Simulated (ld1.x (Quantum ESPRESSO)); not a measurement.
Building the TM potential for La (PBE, scalar-relativistic).

The input file (ld1.x (Quantum ESPRESSO) 7.5):

```
&input
   title='La', zed=57., rel=1, dft='PBE', iswitch=3,
   config='[Xe] 4f0 5d1 6s1.75 6p0.25',
   nld=4, rlderiv=4.55, eminld=-2.0, emaxld=5.0, deld=0.02
 /
 &inputp
   pseudotype=2, tm=.true., lloc=2,
   nlcc=.true., rcore=1.45,
   file_pseudopw='La.UPF', file_wfcaegen='ae.wfc', file_wfcncgen='nc.wfc', file_beta='beta', file_chi='chi'
 /
4
6S  1  0   1.75   0.00  2.90  2.90  0.0
6P  2  1   0.25   0.00  4.20  4.20  0.0
4F  4  3   0.00   0.00  1.95  1.95  0.0
5D  3  2   1.00   0.00  3.50  3.50  0.0
 &test
   configts(1)='4f0 5d1 6s1.75 6p0.25'
 /
```

Command:

```bash
ld1.x < La.in > La.out
```

Resulting log (shortened: banner, matrices, multipoles, cross overlaps and the repeated all-electron block are left out):

```
Program LD1 v.7.5
     --------------------------- All-electron run ----------------------------

     La
     scalar relativistic calculation

     atomic number is 57.00
     dft =PBE   lsd =0 sic =0 latt =0  beta=0.20 tr2=1.0E-14
     Exchange-correlation= PBE
                           (   1   4   3   4   0   0   0)
     mesh =1253 r(mesh) = 100.17801 a.u. xmin = -7.00 dx = 0.01250
     1 Ry =  13.60569312 eV, c = 137.03599908

     n l     nl                  e(Ry)          e(Ha)          e(eV)
     1 0     1S 1( 2.00)     -2848.2837     -1424.1418    -38752.8738
     2 0     2S 1( 2.00)      -453.4348      -226.7174     -6169.2949
     2 1     2P 1( 6.00)      -406.3813      -203.1906     -5529.0992
     3 0     3S 1( 2.00)       -97.0013       -48.5006     -1319.7696
     3 1     3P 1( 6.00)       -81.9781       -40.9891     -1115.3692
     4 0     4S 1( 2.00)       -19.6055        -9.8028      -266.7469
     4 1     4P 1( 6.00)       -14.7208        -7.3604      -200.2863
     3 2     3D 1(10.00)       -60.4010       -30.2005      -821.7976
     5 0     5S 1( 2.00)        -2.8818        -1.4409       -39.2095
     5 1     5P 1( 6.00)        -1.6671        -0.8335       -22.6817
     4 2     4D 1(10.00)        -7.6539        -3.8269      -104.1364
     4 3     4F 1( 0.00)        -0.3402        -0.1701        -4.6289
     5 2     5D 1( 1.00)        -0.2438        -0.1219        -3.3170
     6 0     6S 1( 1.75)        -0.2822        -0.1411        -3.8398
     6 1     6P 1( 0.25)        -0.1094        -0.0547        -1.4878

     final scf error:  4.5E-15 reached in  24 iterations

     Etot =  -16986.534822 Ry,   -8493.267411 Ha, -231113.580015 eV

     Ekin =   17968.597728 Ry,    8984.298864 Ha,  244475.226534 eV
     Encl =  -41107.548766 Ry,  -20553.774383 Ha, -559296.693548 eV
     Eh   =    6558.579463 Ry,    3279.289731 Ha,   89234.019491 eV
     Exc  =    -406.163247 Ry,    -203.081623 Ha,   -5526.132492 eV

     normalization and overlap integrals

     s(1S/1S) =  1.000000  <r> =   0.0251  <r2> =    0.0009  r(max) =   0.0161
     s(2S/2S) =  1.000000  <r> =   0.1074  <r2> =    0.0136  r(max) =   0.0914
     s(2P/2P) =  1.000000  <r> =   0.0942  <r2> =    0.0108  r(max) =   0.0729
     s(3S/3S) =  1.000000  <r> =   0.2852  <r2> =    0.0929  r(max) =   0.2610
     s(3P/3P) =  1.000000  <r> =   0.2832  <r2> =    0.0930  r(max) =   0.2546
     s(4S/4S) =  1.000000  <r> =   0.6542  <r2> =    0.4827  r(max) =   0.6108
     s(4P/4P) =  1.000000  <r> =   0.6931  <r2> =    0.5459  r(max) =   0.6341
     s(3D/3D) =  1.000000  <r> =   0.2600  <r2> =    0.0797  r(max) =   0.2111
     s(5S/5S) =  1.000000  <r> =   1.5568  <r2> =    2.7214  r(max) =   1.4112
     s(5P/5P) =  1.000000  <r> =   1.8029  <r2> =    3.6819  r(max) =   1.5792
     s(4D/4D) =  1.000000  <r> =   0.7675  <r2> =    0.6831  r(max) =   0.6750
     s(4F/4F) =  1.000000  <r> =   1.1790  <r2> =    1.8671  r(max) =   0.7460
     s(5D/5D) =  1.000000  <r> =   2.9753  <r2> =   10.6627  r(max) =   2.2132
     s(6S/6S) =  1.000000  <r> =   4.4041  <r2> =   21.9392  r(max) =   3.7884
     s(6P/6P) =  1.000000  <r> =   5.9518  <r2> =   40.5743  r(max) =   4.9256

     ------------------------ End of All-electron run ------------------------

     --------------------- Generating NC pseudopotential ---------------------

      Generating local pot.: lloc=2, matching radius rcloc =   3.5000

      Computing core charge for nlcc:

       r > 1.47 : true rho core
       r < 1.47 : rho core = a sin(br)/r    a=   6.72  b=   1.55

      Integrated core pseudo-charge :  11.85

      Wfc   6S  rcut= 2.878  Using Troullier-Martins method

      Wfc   6P  rcut= 4.187  Using Troullier-Martins method

      Wfc   4F  rcut= 1.929  Using Troullier-Martins method

     ------------------- End of pseudopotential generation -------------------

     Computing logarithmic derivative in   4.54132
     Computing logarithmic derivative in   4.54132
     Computing the partial wave expansion
     R is outside the sphere for l=    0 j= 0.00
     R is outside the sphere for l=    1 j= 0.00
       no projector for channel:   2
     R is outside the sphere for l=    3 j= 0.00

     ---------------------- Testing the pseudopotential ----------------------

     La
     scalar relativistic calculation

     atomic number is 57.00   valence charge is  3.00
     dft =PBE   lsd =0 sic =0 latt =0  beta=0.20 tr2=1.0E-14
     mesh =1253 r(mesh) = 100.17801 xmin = -7.00 dx = 0.01250

     n l     nl             e AE (Ry)        e PS (Ry)    De AE-PS (Ry)
     4 3     4F   1( 0.00)       -0.34022       -0.34022       -0.00000
     3 2     5D   1( 1.00)       -0.24380       -0.24380        0.00000
     1 0     6S   1( 1.75)       -0.28222       -0.28222       -0.00000
     2 1     6P   1( 0.25)       -0.10935       -0.10935       -0.00000

     eps = 9.5E-15  iter =  7

     Etot =  -16986.534822 Ry,   -8493.267411 Ha, -231113.580015 eV
     Etotps =   -15.266924 Ry,      -7.633462 Ha,    -207.717083 eV

     Ekin =       1.788583 Ry,       0.894291 Ha,      24.334907 eV
     Encl =      -5.548815 Ry,      -2.774407 Ha,     -75.495470 eV
     Ehrt =       2.002352 Ry,       1.001176 Ha,      27.243383 eV
     Ecxc =     -13.991781 Ry,      -6.995891 Ha,    -190.367880 eV
     (Ecc =     -12.649386 Ry,      -6.324693 Ha,    -172.103659 eV)
     Epseu=       0.482737 Ry,       0.241369 Ha,       6.567976 eV

     ---------------------- End of pseudopotential test ----------------------
```

Note: ghost states, extra bound levels that the all-electron valence spectrum of the same l lacks: s at -15.2 eV, p at -1.87 eV. A true bound ghost makes a file unfit for plane-wave use.

Generation and configuration tests took about 1.5 s on one core of a shared server CPU.

Transferability test of the new file with ld1.x, input:

```
&input
   title='La', zed=57., rel=1, dft='PBE', iswitch=2,
   config='[Xe] 4f0 5d1 6s1.75 6p0.25'
 /
 &test
   file_pseudo='La.UPF', nconf=8,
   configts(1)='4f0 5d1 6s1.75 6p0.25',
   configts(2)='4f0 5d1 6s2 6p0',
   configts(3)='4f0 5d1 6s1 6p0',
   configts(4)='4f0 5d1 6s0 6p0',
   configts(5)='4f0 5d1.5 6s1.5 6p0',
   configts(6)='4f0 5d0 6s2 6p1',
   configts(7)='4f1 5d0 6s1 6p0',
   configts(8)='4f0 5d2 6s0 6p0'
 /
```

```bash
ld1.x < La.test.in > La.test.out
```

Pseudopotential blocks of its output, shortened (energy terms left out; the distinct warnings before each block abridged to one line each):

```
     ---------------------- Testing the pseudopotential ----------------------

     n l     nl             e AE (Ry)        e PS (Ry)    De AE-PS (Ry)
     4 3     4F   1( 0.00)       -0.34022       -0.34022       -0.00000
     3 2     5D   1( 1.00)       -0.24380       -0.24380        0.00000
     1 0     6S   1( 1.75)       -0.28222       -0.28222       -0.00000
     2 1     6P   1( 0.25)       -0.10935       -0.10935       -0.00000

     eps = 8.9E-15  iter =  7

     Etot =  -16986.534822 Ry,   -8493.267411 Ha, -231113.580015 eV
     Etotps =   -15.266924 Ry,      -7.633462 Ha,    -207.717083 eV

     ---------------------- End of pseudopotential test ----------------------

          ---------------------- Testing the pseudopotential ----------------------

     n l     nl             e AE (Ry)        e PS (Ry)    De AE-PS (Ry)
     4 3     4F   1( 0.00)       -0.31936       -0.31483       -0.00453
     3 2     5D   1( 1.00)       -0.22713       -0.22611       -0.00102
     1 0     6S   1( 2.00)       -0.27043       -0.27025       -0.00018
     2 1     6P   1( 0.00)       -0.09935       -0.09932       -0.00003

     eps = 5.5E-15  iter = 10

     Etot =  -16986.577802 Ry,   -8493.288901 Ha, -231114.164785 eV
     Etotps =   -15.309866 Ry,      -7.654933 Ha,    -208.301342 eV
     dEtot_ae =      -0.042980 Ry
     dEtot_ps =      -0.042942 Ry,   Delta E=      -0.000038 Ry

     ---------------------- End of pseudopotential test ----------------------

          Warning: n=2, l=1 expected 0 nodes, found 1
     ---------------------- Testing the pseudopotential ----------------------

     n l     nl             e AE (Ry)        e PS (Ry)    De AE-PS (Ry)
     4 3     4F   1( 0.00)       -0.74720       -0.75234        0.00514  !
     3 2     5D   1( 1.00)       -0.62537       -0.62757        0.00220
     1 0     6S   1( 1.00)       -0.61322       -0.61451        0.00129
     2 1     6P   1( 0.00)       -0.39689       -0.51100        0.11411  !

     eps = 9.3E-16  iter =  7

     Etot =  -16986.139335 Ry,   -8493.069668 Ha, -231108.199143 eV
     Etotps =   -14.870910 Ry,      -7.435455 Ha,    -202.329039 eV
     dEtot_ae =       0.395487 Ry
     dEtot_ps =       0.396014 Ry,   Delta E=      -0.000527 Ry

     ---------------------- End of pseudopotential test ----------------------

          Warning: n=4, l=3 expected 0 nodes, found 1
     ---------------------- Testing the pseudopotential ----------------------

     n l     nl             e AE (Ry)        e PS (Ry)    De AE-PS (Ry)
     4 3     4F   1( 0.00)       -1.24715       -1.26351        0.01636  !
     3 2     5D   1( 1.00)       -1.08028       -1.08854        0.00825  !
     1 0     6S   1( 0.00)       -0.99383       -0.99770        0.00387
     2 1     6P   1( 0.00)       -0.73101       -0.73101        0.00000

     eps = 9.0E-15  iter =  4

     Etot =  -16985.339045 Ry,   -8492.669523 Ha, -231097.310637 eV
     Etotps =   -14.067937 Ry,      -7.033969 Ha,    -191.404036 eV
     dEtot_ae =       1.195777 Ry
     dEtot_ps =       1.198987 Ry,   Delta E=      -0.003210 Ry

     ---------------------- End of pseudopotential test ----------------------

          ---------------------- Testing the pseudopotential ----------------------

     n l     nl             e AE (Ry)        e PS (Ry)    De AE-PS (Ry)
     4 3     4F   1( 0.00)       -0.25713       -0.23505       -0.02208  !
     3 2     5D   1( 1.50)       -0.19045       -0.18601       -0.00445
     1 0     6S   1( 1.50)       -0.24929       -0.24914       -0.00015
     2 1     6P   1( 0.00)       -0.08767       -0.08767        0.00000

     eps = 5.7E-16  iter =  9

     Etot =  -16986.552270 Ry,   -8493.276135 Ha, -231113.817399 eV
     Etotps =   -15.282868 Ry,      -7.641434 Ha,    -207.934014 eV
     dEtot_ae =      -0.017447 Ry
     dEtot_ps =      -0.015944 Ry,   Delta E=      -0.001503 Ry

     ---------------------- End of pseudopotential test ----------------------

          BEWARE! Errors in PS-KS equations
     ---------------------- Testing the pseudopotential ----------------------

     n l     nl             e AE (Ry)        e PS (Ry)    De AE-PS (Ry)
     4 3     4F   1( 0.00)       -0.54151       -0.54151        0.00000
     3 2     5D   1( 0.00)       -0.37213       -0.48377        0.11164  !
     1 0     6S   1( 2.00)       -0.35825       -0.68573        0.32748  !
     2 1     6P   1( 1.00)       -0.15958       -0.15958        0.00000

     eps = 1.8E-15  iter = 19

     Etot =  -16986.408265 Ry,   -8493.204133 Ha, -231111.858121 eV
     Etotps =   -14.990523 Ry,      -7.495262 Ha,    -203.956460 eV
     dEtot_ae =       0.126557 Ry
     dEtot_ps =       0.276401 Ry,   Delta E=      -0.149844 Ry

     ---------------------- End of pseudopotential test ----------------------

          ---------------------- Testing the pseudopotential ----------------------

     n l     nl             e AE (Ry)        e PS (Ry)    De AE-PS (Ry)
     4 3     4F   1( 1.00)       -0.38753       -0.23606       -0.15146  !
     3 2     5D   1( 0.00)       -0.53545       -0.49876       -0.03670  !
     1 0     6S   1( 1.00)       -0.57377       -0.54123       -0.03254  !
     2 1     6P   1( 0.00)       -0.37439       -0.37439        0.00000

     eps = 8.3E-15  iter = 15

     Etot =  -16986.119745 Ry,   -8493.059872 Ha, -231107.932595 eV
     Etotps =   -14.792976 Ry,      -7.396488 Ha,    -201.268696 eV
     dEtot_ae =       0.415078 Ry
     dEtot_ps =       0.473948 Ry,   Delta E=      -0.058870 Ry

     ---------------------- End of pseudopotential test ----------------------

          ---------------------- Testing the pseudopotential ----------------------

     n l     nl             e AE (Ry)        e PS (Ry)    De AE-PS (Ry)
     4 3     4F   1( 0.00)       -0.59582       -0.56527       -0.03055  !
     3 2     5D   1( 2.00)       -0.52696       -0.51991       -0.00704  !
     1 0     6S   1( 0.00)       -0.54903       -0.54931        0.00028
     2 1     6P   1( 0.00)       -0.34886       -0.34886        0.00000

     eps = 8.3E-15  iter =  9

     Etot =  -16986.134315 Ry,   -8493.067157 Ha, -231108.130831 eV
     Etotps =   -14.861760 Ry,      -7.430880 Ha,    -202.204543 eV
     dEtot_ae =       0.400508 Ry
     dEtot_ps =       0.405164 Ry,   Delta E=      -0.004657 Ry

     ---------------------- End of pseudopotential test ----------------------
```
